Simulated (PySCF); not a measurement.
The calculation used PySCF 2.14.0, delta-SCF UKS SCAN, pcX-2 on the ionised atom, pcseg-1 elsewhere, spin-free X2C. Geometries: PBE0-D3(BJ)/def2-SVP; isolated species, one conformer each. Values against the vacuum level.

Question: Order these sites by rising C 1s binding energy.
A. C5 in `[CH2:1]=[CH:2][CH2:3][CH2:4][CH3:5]`
B. C3 in `[CH3:1][C@@H:2]1[CH2:3][C@@H:4]1[CH3:5]`
C. C4 in `[BH2:1][CH:2]([BH2:3])[CH2:4][C:5]([F:6])([F:7])[F:8]`
D. C3 in `[CH3:1]/[CH:2]=[CH:3]/[CH2:4][CH3:5]`

Answer: D (289.96 eV), B (290.23 eV), A (290.56 eV), C (291.72 eV).

From the lowest up, the atoms are bonded to: C (double bond), C and H (289.96); 2 C and 2 H (290.23); C and 3 H (290.56); 2 C and 2 H (291.72).

Question: Rank by computed F 1s binding energy, lowest first.
A. Fluorine in `[F][GeH2][F]`
B. Fluorine in `[BH3-]O[SiH2]F`
C. Fluorine in `BC(B)CC(F)(F)F`

Answer: B (688.04 eV), A (692.09 eV), C (693.90 eV).

The highest is bonded to C, the lowest to Si in a species of charge -1; the range is 5.86 eV.

The basis sets have no added diffuse functions, a weakness for anions.

Timing: 6 timed runs behind this (inputs of 5 to 15 atoms) took 1.9 to 85 s of wall time each (median 32 s), on one thread of Arm Neoverse N1 or Intel Xeon Platinum 8488C (where recorded). Some hosts were shared with other jobs.
